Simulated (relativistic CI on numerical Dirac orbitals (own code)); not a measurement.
Radial parameters of Np⁸⁸⁺

These numbers are calculated, not measured: Dirac-Coulomb-Breit CI, orbitals from a KLI potential per configuration, model QED, unscaled Slater integrals (own radial code, finite nucleus).

Slater integrals F^k, G^k are unscaled and averaged over j, outside the closed core 1s2; ζ comes from projecting the Hamiltonian with its Breit term on Σ l·s of the shell.

- 2s²2p: ζ(2p) = 2.3233e+07 cm⁻¹; <r>(2p) = 0.04959, <r^2>(2p) = 0.003037 (bohr units).
- 2s2p²: F^2(2p,2p) = 1.8513e+06, G^1(2s,2p) = 2.0502e+06, ζ(2p) = 2.3209e+07 cm⁻¹; <r>(2s) = 0.05382, <r^2>(2s) = 0.003491, <r>(2p) = 0.04961, <r^2>(2p) = 0.003038 (bohr units).
- 2p³: F^2(2p,2p) = 1.8498e+06, ζ(2p) = 2.3186e+07 cm⁻¹; <r>(2p) = 0.04965, <r^2>(2p) = 0.003043 (bohr units).

Averages of the first 10 configurations, taken without configuration mixing, which lowers the lowest level and can move excited configurations by several eV; other configurations of the list can lie among them:

```
Configuration  Parity  States  Average energy above the lowest level (eV)
        2s²2p     odd       6                                      2883.5
        2s2p²    even      30                                      6134.1
          2p³     odd      20                                      9470.6
        2s²3s    even       2                                     18560.9
        2s²3p     odd       6                                     19541.3
        2p²3s    even      30                                     25065.3
        2s²3d    even      10                                     20223.4
        2p²3p     odd      90                                     26026.2
        2p²3d    even     150                                     26709.6
       2s2p3s     odd      24                                     21770.0
```

Timing: the run behind this needed 0.66 s (wall time) on one thread (processor not recorded).
